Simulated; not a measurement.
Consider the cleavage of the B–B bond: `CB([SiH3])BCl` + `C[SeH]` → `C[Se]BCl` + `CB[SiH3]`.

Computed with an electronic-structure code on PBE0-D4/def2-TZVP structures; ΔE is electronic, products minus reactants. CCSD(T)/CBS is the MP2 limit (def2-TZVPP, def2-QZVPP) plus CCSD(T) − MP2 in def2-TZVPP, frozen cores. Functionals use def2-TZVPP. B3LYP here is the variant with VWN-RPA as its local correlation; programs differ in this. For Se outer-core shells are correlated without core-valence functions, which leaves a few kJ/mol of doubt a bond. Scalar relativity is left out up to krypton. One conformer a species, not always the lowest.

`CB([SiH3])BCl`:

Z-matrix (Å, degrees):
```
C
B 1 1.560
H 1 1.092 2 114.8
H 1 1.104 2 103.4 3 -115.0
H 1 1.092 2 115.6 3 129.7
Si 2 2.032 1 118.3 3 -152.3
B 2 1.649 1 126.5 3 28.4
H 6 1.493 2 106.2 1 81.2
H 6 1.488 2 115.1 1 -159.5
H 6 1.491 2 111.0 1 -35.9
Cl 7 1.758 2 118.0 1 -94.9
H 7 1.197 2 126.0 1 89.3
```

`C[SeH]`:

Z-matrix (Å, degrees):
```
C
Se 1 1.949
H 1 1.088 2 110.6
H 1 1.087 2 110.6 3 -123.3
H 1 1.089 2 106.0 3 118.4
H 2 1.468 1 95.4 3 61.7
```

`C[Se]BCl`:

Z-matrix (Å, degrees):
```
C
Se 1 1.951
H 1 1.088 2 108.7
H 1 1.088 2 109.0 3 120.2
H 1 1.088 2 108.7 3 -119.7
B 2 1.903 1 99.9 3 -120.1
Cl 6 1.746 2 119.7 1 -180.0
H 6 1.191 2 120.9 1 -0.0
```

`CB[SiH3]`:

```xyz
10

C    -1.440    0.620   -0.193
B    -0.441   -0.478    0.253
Si    1.559   -0.366    0.008
H    -1.569    1.221    0.727
H    -2.440    0.258   -0.443
H    -1.083    1.313   -0.957
H    -0.869   -1.448    0.818
H     2.287   -0.669    1.274
H     2.036    0.953   -0.497
H     1.959   -1.403   -0.990
```

| level | ΔE (kcal/mol) | difference from CCSD(T)/CBS |
| --- | --- | --- |
| PBE-D4 | -19.0 | 1.5 |
| r2SCAN-D4 | -19.6 | 0.9 |
| PBE0-D4 | -19.1 | 1.4 |
| ωB97X-V | -18.9 | 1.6 |
| ωB97M-V | -19.4 | 1.1 |
| B2PLYP | -20.3 | 0.2 |
| PBE | -19.3 | 1.2 |
| PBE0 | -19.4 | 1.1 |
| B3LYP | -19.1 | 1.4 |
| HF/def2-TZVPP | -18.8 | 1.7 |
| MP2/def2-TZVPP | -22.3 | -1.8 |
| SCS-MP2/def2-TZVPP | -21.4 | -0.9 |
| CCSD(T)/def2-TZVPP | -20.3 | 0.2 |
| HF/def2-QZVPP | -18.6 | 1.9 |
| HF/CBS(def2) | -18.6 | 1.9 |
| CCSD/CBS(def2) | -20.0 | 0.5 |
| CCSD(T)/CBS | -20.5 | 0 |

Largest T1 diagnostic among the species: 0.013.

In def2-TZVPP, CCSD(T) changes the Hartree–Fock value by −1.5 kcal/mol (the triples alone add −0.5 kcal/mol) and MP2 changes it by −3.5 kcal/mol.

CCSD(T)/CBS has its own doubt, a few kJ/mol and more with outer-core shells, so smaller differences from it don't rank the levels.

Wall-clock times of runs on species here (6 to 12 atoms): PBE-D4/def2-TZVPP single point (4 runs), 1.6 to 3.1 s each; r2SCAN-D4/def2-TZVPP single point (4 runs), 3.5 to 6 s each; wB97X-V/def2-TZVPP single point (4 runs), 5 to 9.5 s each; wB97M-V/def2-TZVPP single point (4 runs), 7 to 15 s each; PBE0-D4/def2-TZVP relaxation (4 runs), 9.5 to 76 s each; PBE0-D4/def2-TZVP vibrational analysis (3 runs), 43 s to 1.8 min each. They ran on 2 to 4 threads of Arm Neoverse V1 (where recorded). Some hosts were shared, and the program was a development build.
